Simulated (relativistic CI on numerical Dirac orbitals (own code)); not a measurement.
Radial Dirac CI calculation of I IV.

Command:

```sh
python run_levels.py task.json out
```

Input:

```
atom I  Z=53  charge=3  electrons=50
nucleus A=127  rms_radius_fm=4.7500
hamiltonian dirac-coulomb  breit=on  qed=on  c_scale=1
orbitals kli  potential=per-configuration
slater_scale 1
correlation none
mixing on
grid step=0.03 r_max=25.15
scf mixing=0.4 start=green max_iterations=150 tolerance=2e-08 node_fill=0.2
configurations
  [Kr] 4d10 5s2 5p2
  [Kr] 4d10 5s 5p3
  [Kr] 4d10 5s2 5p 5d
end
```

Output:

```
SCF 1: [Kr] 4d10 5s2 5p2
 iter      energy (Ha)   residual   last orbital (Ha)
    1     -7094.260932   2.32e+00     -2.10265
    2     -7111.524481   8.37e-01     -1.58904
    3     -7113.544228   1.49e-01     -1.40077
    4     -7113.643871   7.48e-02     -1.41693
    5     -7113.635583   1.79e-02     -1.40215
    6     -7113.629320   4.36e-03     -1.39524
    7     -7113.631114   5.35e-04     -1.39698
    8     -7113.630934   1.20e-04     -1.39703
    9     -7113.630899   8.40e-06     -1.39699
   10     -7113.630895   9.91e-07     -1.39698
   11     -7113.630896   1.07e-08     -1.39699
SCF 2: [Kr] 4d10 5s 5p3
 iter      energy (Ha)   residual   last orbital (Ha)
    1     -7093.900716   2.32e+00     -2.10265
    2     -7111.081492   8.36e-01     -1.58257
    3     -7113.094565   1.50e-01     -1.39307
    4     -7113.191107   7.22e-02     -1.41092
    5     -7113.182781   1.72e-02     -1.39608
    6     -7113.176850   4.25e-03     -1.38921
    7     -7113.178550   5.03e-04     -1.39097
    8     -7113.178377   9.77e-05     -1.39101
    9     -7113.178350   8.98e-06     -1.39098
   10     -7113.178347   7.24e-07     -1.39097
   11     -7113.178347   1.06e-08     -1.39097
SCF 3: [Kr] 4d10 5s2 5p 5d
 iter      energy (Ha)   residual   last orbital (Ha)
    1     -7093.884827   2.32e+00     -1.25580
    2     -7110.957276   8.36e-01     -0.93359
    3     -7112.961586   1.50e-01     -0.82870
    4     -7113.054553   6.90e-02     -0.83517
    5     -7113.046436   1.85e-02     -0.82806
    6     -7113.040469   3.93e-03     -0.82452
    7     -7113.041869   1.31e-04     -0.82529
    8     -7113.041850   9.81e-05     -0.82539
    9     -7113.041825   7.39e-06     -0.82537
   10     -7113.041823   6.22e-07     -0.82537
   11     -7113.041823   1.77e-08     -0.82537
orbital energies (Ha): 4s -7.9177  4p1/2 -6.2500  4p3/2 -5.8563  4d3/2 -3.1781  4d5/2 -3.1166  5s -1.8471  5p1/2 -1.4468  5p3/2 -1.3970
configuration averages (Ha): Dirac-Coulomb, Breit, QED
  5s2 5p2                      -7113.630896    5.396511    3.604147
  5s 5p3                       -7113.178347    5.396573    3.602977
  5s2 5p 5d                    -7113.041823    5.395614    3.604166
levels: no., configuration, term, J, E (cm-1), weight
   1 5s2 5p2                3P   0                0.0  0.94
   2 5s2 5p2                3P   1             6452.4  1.00
   3 5s2 5p2                3P   2            11401.9  0.80
   4 5s2 5p2                1D   2            24825.6  0.80
   5 5s2 5p2                1S   0            42949.3  0.94
   6 5s 5p3                 5S*  2            63206.9  0.97
   7 5s 5p3                 3D*  1            92122.9  0.77
   8 5s 5p3                 3D*  2            92423.4  0.75
   9 5s 5p3                 3D*  3            95289.6  0.85
  10 5s 5p3                 3P*  0           109206.9  0.86
  11 5s 5p3                 3P*  2           110012.9  0.55
  12 5s 5p3                 3P*  1           110091.4  0.78
  13 5s2 5p 5d              1D*  2           119615.4  0.49
  14 5s2 5p 5d              3F*  2           129169.8  0.89
lowest total energy -7104.704186 Ha
end: converged
```

Against the reference input this run has: grid step 0.03, end of the grid at 25.15 bohr, node fill of the KLI weights 0.2. The reference run ends at -7104.707477 Ha with Breit and QED terms.

With so few configurations and no correlation, terms lie too far apart (by 10 to 50 % or more near neutrality), their order can be wrong, and levels of other configurations are missing.

Run time about 0.17 s of CPU on one thread of Neoverse-N1 (shared host).
